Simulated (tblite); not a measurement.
C₃H₇BrSi₂.
Numbering: `[Br:1][C@@H:2]1[CH:3]=[CH:4][SiH2:5][SiH2:6]1` (hydrogens: H7 on C2; H8 on C3; H9 on C4; H10, H11 on Si5; H12, H13 on Si6)

Computed with GFN2-xTB (tblite), gas phase: L-BFGS steps from a force-field or distance-geometry start until the largest atomic force falls under 0.01 eV/Å.

Step 12: E = -475.5592 eV
```
atom  x, y, z in Å  |  force x, y, z in eV/Å
Br1    -2.8030   -1.1988    0.7582    0.002  -0.030  -0.132
C2     -1.0046   -0.3891    0.6798    0.078  -0.044   0.024
C3     -1.0131    0.9267   -0.0099   -0.146   0.073   0.107
C4      0.1056    1.4676   -0.4836    0.144  -0.009  -0.080
Si5     1.6604    0.4120   -0.3232    0.115   0.007   0.037
Si6     0.3507   -1.4871   -0.1619   -0.078  -0.109  -0.011
H7     -0.7621   -0.2489    1.7346    0.045   0.007   0.038
H8     -1.9620    1.4337   -0.0830   -0.174   0.098  -0.017
H9      0.0694    2.4443   -0.9465    0.027  -0.045   0.050
H10     2.6287    0.5577   -1.4088   -0.045   0.056  -0.052
H11     2.3435    0.7287    0.9423    0.039   0.025  -0.041
H12     0.6411   -2.6472    0.6771   -0.006  -0.009   0.091
H13    -0.2590   -1.9991   -1.3928   -0.002  -0.020  -0.013
```

Step 13: E = -475.5627 eV
```
atom  x, y, z in Å  |  force x, y, z in eV/Å
Br1    -2.8071   -1.2011    0.7514    0.084   0.002  -0.114
C2     -1.0027   -0.3882    0.6812    0.026  -0.038   0.013
C3     -1.0146    0.9289   -0.0095   -0.063   0.072   0.088
C4      0.1083    1.4655   -0.4852    0.000  -0.044  -0.012
Si5     1.6637    0.4082   -0.3237    0.051   0.047   0.016
Si6     0.3522   -1.4889   -0.1621   -0.107  -0.082   0.025
H7     -0.7593   -0.2490    1.7376    0.003  -0.003  -0.013
H8     -1.9666    1.4360   -0.0830   -0.071   0.058  -0.008
H9      0.0694    2.4445   -0.9424    0.052  -0.041   0.027
H10     2.6291    0.5643   -1.4086   -0.028   0.046  -0.076
H11     2.3475    0.7326    0.9370    0.052   0.022  -0.003
H12     0.6359   -2.6491    0.6783    0.007  -0.016   0.101
H13    -0.2602   -2.0032   -1.3887   -0.008  -0.023  -0.043
```

Step 14: E = -475.5651 eV
```
atom  x, y, z in Å  |  force x, y, z in eV/Å
Br1    -2.8082   -1.2024    0.7447    0.118   0.013  -0.098
C2     -1.0010   -0.3881    0.6821   -0.026   0.001   0.002
C3     -1.0163    0.9316   -0.0074    0.008   0.050   0.054
C4      0.1097    1.4633   -0.4862   -0.101  -0.057   0.045
Si5     1.6671    0.4066   -0.3240   -0.019   0.034  -0.006
Si6     0.3514   -1.4919   -0.1617   -0.080  -0.035   0.041
H7     -0.7580   -0.2492    1.7393   -0.019  -0.013  -0.036
H8     -1.9711    1.4387   -0.0832    0.019   0.020   0.007
H9      0.0703    2.4440   -0.9390    0.066  -0.034   0.008
H10     2.6295    0.5701   -1.4101   -0.024   0.039  -0.082
H11     2.3517    0.7361    0.9332    0.061   0.021   0.022
H12     0.6321   -2.6513    0.6811    0.009  -0.013   0.099
H13    -0.2615   -2.0070   -1.3867   -0.012  -0.025  -0.057
```

**Question.** Estimate the geometry and energy of step 15. (The exact step hangs on the optimiser's Hessian estimate; all steps are aligned on step 14, rigid shifts and turns removed.)

**Answer.** E = -475.5676 eV, largest force 0.173 eV/Å
```
atom  x, y, z in Å  |  force x, y, z in eV/Å
Br1    -2.8068   -1.2035    0.7357    0.115   0.009  -0.079
C2     -1.0000   -0.3882    0.6829   -0.067   0.044  -0.009
C3     -1.0183    0.9345   -0.0040    0.056   0.016   0.013
C4      0.1098    1.4603   -0.4867   -0.143  -0.043   0.087
Si5     1.6699    0.4060   -0.3245   -0.075  -0.002  -0.023
Si6     0.3487   -1.4954   -0.1601   -0.022   0.011   0.038
H7     -0.7570   -0.2496    1.7403   -0.036  -0.023  -0.037
H8     -1.9749    1.4417   -0.0832    0.085  -0.010   0.027
H9      0.0727    2.4428   -0.9350    0.068  -0.024  -0.010
H10     2.6294    0.5773   -1.4131   -0.034   0.029  -0.073
H11     2.3573    0.7403    0.9293    0.059   0.017   0.031
H12     0.6279   -2.6539    0.6859    0.006  -0.002   0.090
H13    -0.2632   -2.0117   -1.3852   -0.013  -0.024  -0.055
```

The energy changes by -0.0025 eV. The first-order estimate −F·Δx gives -0.0034 eV and the mean of the old and new forces, exact on a quadratic surface, -0.0025 eV. The step makes an angle of 56° with the force vector and moves no atom by more than 0.009 Å.

The cost below is that of the whole relaxation. Hardware: Arm Neoverse V1, one thread (shared host). Cost: 0.74 s.
